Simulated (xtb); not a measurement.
HO2, charge -1, singlet, from a rough starting geometry (a state made from the parent by changing its charge); GFN2-xTB (xtb).

Input for xtb:
```
$ xtb mol.xyz --gfn 2 --chrg -1 --opt vtight --json

# file mol.xyz
3

O      1.01633481    -0.24883543     0.02994603
O     -0.22651887     0.52866054    -0.00617709
H     -0.86180209    -0.23382516     0.03886219
```

Problem. Write the output that xtb gives for this input, abridged.

Solution. 
```
   ID    Z sym.   atoms
    1    8 O      1, 2
    2    1 H      3

           -------------------------------------------------
          |                Calculation Setup                |
           -------------------------------------------------

           -------------------------------------------------
          |                 G F N 2 - x T B                 |
           -------------------------------------------------

          ...................................................
          :                      SETUP                      :
          :.................................................:
          :  # basis functions                   9          :
          :  # atomic orbitals                   9          :
          :  # shells                            5          :
          :  # electrons                        14          :
          :  max. iterations                   250          :
          :  Hamiltonian                  GFN2-xTB          :
          :  restarted?                      false          :
          :  GBSA solvation                  false          :
          :  PC potential                    false          :
          :  electronic temp.          300.0000000     K    :
          :  accuracy                    1.0000000          :
          :  -> integral cutoff          0.2500000E+02      :
          :  -> integral neglect         0.1000000E-07      :
          :  -> SCF convergence          0.1000000E-05 Eh   :
          :  -> wf. convergence          0.1000000E-03 e    :
          :  Broyden damping             0.4000000          :
          :  net charge                         -1          :
          :  unpaired electrons                  0          :
          ...................................................

 iter      E             dE          RMSdq      gap      omega  full diag
   1     -8.7056736 -0.870567E+01  0.642E+00    6.72       0.0  T
   2     -8.7196604 -0.139868E-01  0.388E+00    6.39       1.0  T
   3     -8.7208352 -0.117477E-02  0.128E+00    6.27       1.0  T
   4     -8.7210505 -0.215295E-03  0.270E-01    6.34       1.0  T
   5     -8.7210968 -0.463595E-04  0.994E-02    6.36       1.0  T
   6     -8.7211068 -0.996798E-05  0.458E-02    6.37       1.3  T
   7     -8.7211088 -0.197748E-05  0.669E-03    6.37       8.6  T
   8     -8.7211088 -0.871170E-08  0.126E-03    6.37      45.8  T
   9     -8.7211088 -0.206802E-09  0.424E-04    6.37     136.0  T
  10     -8.7211088 -0.273861E-10  0.103E-05    6.37    5582.0  T

   *** convergence criteria satisfied after 10 iterations ***

         :::::::::::::::::::::::::::::::::::::::::::::::::::::
         ::                     SUMMARY                     ::
         :::::::::::::::::::::::::::::::::::::::::::::::::::::
         :: total energy              -8.708362693562 Eh    ::
         :: gradient norm              0.037440812155 Eh/a0 ::
         :: HOMO-LUMO gap              6.371058986193 eV    ::
         ::.................................................::
         :: SCC energy                -8.721108776164 Eh    ::
         :: -> isotropic ES            0.252584819868 Eh    ::
         :: -> anisotropic ES         -0.016909755016 Eh    ::
         :: -> anisotropic XC         -0.008307235098 Eh    ::
         :: -> dispersion             -0.000485796876 Eh    ::
         :: repulsion energy           0.012746082602 Eh    ::
         :: add. restraining           0.000000000000 Eh    ::
         :: total charge              -1.000000000000 e     ::
         :::::::::::::::::::::::::::::::::::::::::::::::::::::

      -----------------------------------------------------------
     |                   =====================                   |
     |                        A N C O P T                        |
     |                   =====================                   |
     |               Approximate Normal Coordinate               |
     |                Rational Function Optimizer                |
      -----------------------------------------------------------
      -----------------------------------------------------------
     |                   =====================                   |
     |                        A N C O P T                        |
     |                   =====================                   |
     |               Approximate Normal Coordinate               |
     |                Rational Function Optimizer                |
      -----------------------------------------------------------

          ...................................................
          :                      SETUP                      :
          :.................................................:
          :   optimization level         verytight          :
          :   max. optcycles                   200          :
          :   ANC micro-cycles                  20          :
          :   degrees of freedom                 3          :
          :.................................................:
          :   RF solver                   davidson          :
          :   write xtbopt.log                true          :
          :   linear?                        false          :
          :   energy convergence         0.1000000E-06 Eh   :
          :   grad. convergence          0.2000000E-03 Eh/α :
          :   maxmium RF displ.          1.0000000          :
          :   Hlow (freq-cutoff)         0.1000000E-01      :
          :   Hmax (freq-cutoff)         5.0000000          :
          :   S6 in model hess.         20.0000000          :
          ...................................................

generating ANC from exact Hessian ...
Using Lindh-Hessian (1995)
 Shifting diagonal of input Hessian by    0.0000000000000000
 Lowest  eigenvalues of input Hessian
    0.000000    0.000000    0.000000    0.000000    0.000000    0.000000
    0.164460    0.970513    1.165284
 Highest eigenvalues
[...]
 * total energy  :    -8.7083627 Eh     change       -0.6927792E-13 Eh
 * total energy  :    -8.7092313 Eh     change       -0.8686184E-03 Eh
 * total energy  :    -8.7093105 Eh     change       -0.7918024E-04 Eh
 * total energy  :    -8.7093121 Eh     change       -0.1621048E-05 Eh
 * total energy  :    -8.7093123 Eh     change       -0.1753617E-06 Eh
 * total energy  :    -8.7093123 Eh     change       -0.3152067E-08 Eh
   *** GEOMETRY OPTIMIZATION CONVERGED AFTER 6 ITERATIONS ***
[...]
 ---------------------------------

           -------------------------------------------------
          |                Final Singlepoint                |
           -------------------------------------------------

          ...................................................
          :                      SETUP                      :
          :.................................................:
          :  # basis functions                   9          :
          :  # atomic orbitals                   9          :
          :  # shells                            5          :
          :  # electrons                        14          :
          :  max. iterations                   250          :
          :  Hamiltonian                  GFN2-xTB          :
          :  restarted?                      false          :
          :  GBSA solvation                  false          :
          :  PC potential                    false          :
          :  electronic temp.          300.0000000     K    :
          :  accuracy                    1.0000000          :
          :  -> integral cutoff          0.2500000E+02      :
          :  -> integral neglect         0.1000000E-07      :
          :  -> SCF convergence          0.1000000E-05 Eh   :
          :  -> wf. convergence          0.1000000E-03 e    :
          :  Broyden damping             0.4000000          :
          :  net charge                         -1          :
          :  unpaired electrons                  0          :
          ...................................................

 iter      E             dE          RMSdq      gap      omega  full diag
   1     -8.7262251 -0.872623E+01  0.127E-05    6.54       0.0  T
   2     -8.7262251 -0.355271E-13  0.864E-06    6.54    6681.1  T
   3     -8.7262251 -0.479616E-13  0.196E-06    6.54   29441.0  T

   *** convergence criteria satisfied after 3 iterations ***

         :::::::::::::::::::::::::::::::::::::::::::::::::::::
         ::                     SUMMARY                     ::
         :::::::::::::::::::::::::::::::::::::::::::::::::::::
         :: total energy              -8.709312291773 Eh    ::
         :: gradient norm              0.000003969507 Eh/a0 ::
         :: HOMO-LUMO gap              6.535188361303 eV    ::
         ::.................................................::
         :: SCC energy                -8.726225112099 Eh    ::
         :: -> isotropic ES            0.253437949988 Eh    ::
         :: -> anisotropic ES         -0.017233059222 Eh    ::
         :: -> anisotropic XC         -0.008924377724 Eh    ::
         :: -> dispersion             -0.000485481031 Eh    ::
         :: repulsion energy           0.016912820326 Eh    ::
         :: add. restraining           0.000000000000 Eh    ::
         :: total charge              -1.000000000000 e     ::
         :::::::::::::::::::::::::::::::::::::::::::::::::::::

           -------------------------------------------------
          |                Property Printout                |
           -------------------------------------------------

    * Orbital Energies and Occupations

         #    Occupation            Energy/Eh            Energy/eV
      -------------------------------------------------------------
         1        2.0000           -0.4154203             -11.3042
         2        2.0000           -0.3266266              -8.8880
         3        2.0000           -0.2920882              -7.9481
         4        2.0000           -0.2240033              -6.0954
         5        2.0000           -0.2081709              -5.6646
         6        2.0000           -0.0774665              -2.1080
         7        2.0000           -0.0649491              -1.7674 (HOMO)
         8                          0.1752146               4.7678 (LUMO)
         9                          0.3923442              10.6762
      -------------------------------------------------------------
                  HL-Gap            0.2401638 Eh            6.5352 eV
             Fermi-level            0.0551327 Eh            1.5002 eV

     #   Z          covCN         q      C6AA      α(0)
     1   8 O        0.903    -0.727    29.430     7.275
     2   8 O        1.708    -0.481    22.474     6.401
     3   1 H        0.805     0.209     1.075     1.628

 Mol. C6AA /au·bohr⁶  :        125.088818
 Mol. C8AA /au·bohr⁸  :       2421.350585
 Mol. α(0) /au        :         15.303631

Wiberg/Mayer (AO) data.
largest (>0.10) Wiberg bond orders for each atom

 ---------------------------------------------------------------------------
     #   Z sym  total        # sym  WBO       # sym  WBO       # sym  WBO
 ---------------------------------------------------------------------------
     1   8 O    0.933 --     2 O    0.930
     2   8 O    1.883 --     3 H    0.953     1 O    0.930
     3   1 H    0.956 --     2 O    0.953
 ---------------------------------------------------------------------------

Topologies differ in total number of bonds
Writing topology from bond orders to xtbtopo.mol

molecular dipole:
                 x           y           z       tot (Debye)
 q only:       -1.536      -0.212      -0.021
   full:       -1.831      -0.307      -0.015       4.718
molecular quadrupole (traceless):
                xx          xy          yy          xz          yz          zz
 q only:       -1.965       1.470       0.567      -0.157       0.025       1.398
  q+dip:       -2.733       2.466       0.612      -0.222       0.051       2.121
   full:       -2.067       2.005       0.595      -0.203       0.019       1.472

optimized geometry written to: xtbopt.xyz

           -------------------------------------------------
          | TOTAL ENERGY               -8.709312291773 Eh   |
          | GRADIENT NORM               0.000003969507 Eh/α |
          | HOMO-LUMO GAP               6.535188361303 eV   |
           -------------------------------------------------
```
